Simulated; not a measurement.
The numbers below are computed, except where a source is named.
The chlorine ion Cl2+, configuration [Ne] 3s2 3p3. Level of theory: non-relativistic Kohn-Sham, LDA (Slater exchange, Perdew-Wang correlation), spin-polarised, spherical densities, point nucleus; open shells are filled with parallel spins first (a radial shooting solver on a logarithmic mesh with Libxc functionals).

Local quantities along the radius. ELF = 1/(1 + alpha^2) is the electron localisation function; alpha = (tau - tau_W)/tau_unif compares the Pauli kinetic energy density with that of the uniform gas (summed over spins); s = |grad rho|/(2 (3 pi^2)^(1/3) rho^(4/3)) is the reduced gradient; r v_xc is r times the local exchange-correlation potential of spin up (hartree bohr).

r (bohr)	ELF	alpha	s	r v_xc
0.003761	1.000	0.01080	0.3886	-0.05291
0.004781	1.000	0.01131	0.3931	-0.06649
0.006078	1.000	0.01200	0.3988	-0.08331
0.007726	1.000	0.01294	0.4061	-0.1040
0.009822	1.000	0.01425	0.4155	-0.1291
0.01239	1.000	0.01604	0.4274	-0.1582
0.01575	1.000	0.01874	0.4433	-0.1937
0.02002	0.999	0.02285	0.4642	-0.2348
0.02545	0.999	0.02944	0.4919	-0.2810
0.03235	0.998	0.04064	0.5287	-0.3310
0.04113	0.996	0.06123	0.5779	-0.3821
0.05228	0.990	0.1026	0.6431	-0.4304
0.06646	0.964	0.1946	0.7259	-0.4711
0.08449	0.853	0.4154	0.8149	-0.4998
0.1074	0.541	0.9216	0.8545	-0.5178
0.1355	0.273	1.634	0.7298	-0.5382
0.1722	0.260	1.686	0.4455	-0.5875
0.2189	0.496	1.009	0.2964	-0.6741
0.2783	0.756	0.5676	0.3459	-0.7704
0.3538	0.854	0.4132	0.4916	-0.8360
0.4497	0.843	0.4321	0.7104	-0.8402
0.5717	0.612	0.7968	1.007	-0.7783
0.7268	0.158	2.307	1.086	-0.7090
0.9239	0.186	2.092	0.4869	-0.7515
1.175	0.723	0.6184	0.3846	-0.8704
1.493	0.896	0.3412	0.6636	-0.9327
1.883	0.874	0.3801	1.098	-0.8864
2.394	0.719	0.6245	1.925	-0.7343
3.043	0.325	1.442	3.797	-0.5204
3.869	0.040	4.888	8.908	-0.3068
4.918	0.001	26.26	26.20	-0.1444

On this mesh the ELF has minima near r = 0.15, 0.82 bohr, which separate the shells, and maxima near 0.40 (0.86), 1.7 (0.90).

Self-consistent cycle (total energy in hartree, residual of the potential): 1: -456.360076, 3e+00; 2: -456.978585, 2e+00; 3: -457.297203, 1e-01; 4: -457.297588, 5e-02; 5: -457.297827, 6e-03; 6: -457.297831, 8e-04; 7: -457.297831, 1e-04; 8: -457.297831, 8e-06; 9: -457.297831, 4e-06; 10: -457.297831, 3e-08; 11: -457.297831, 5e-08; 12: -457.297831, 4e-09; 13: -457.297831, 2e-09.

Time and hardware: the calculation behind this took 0.1 s on one thread (processor not recorded).
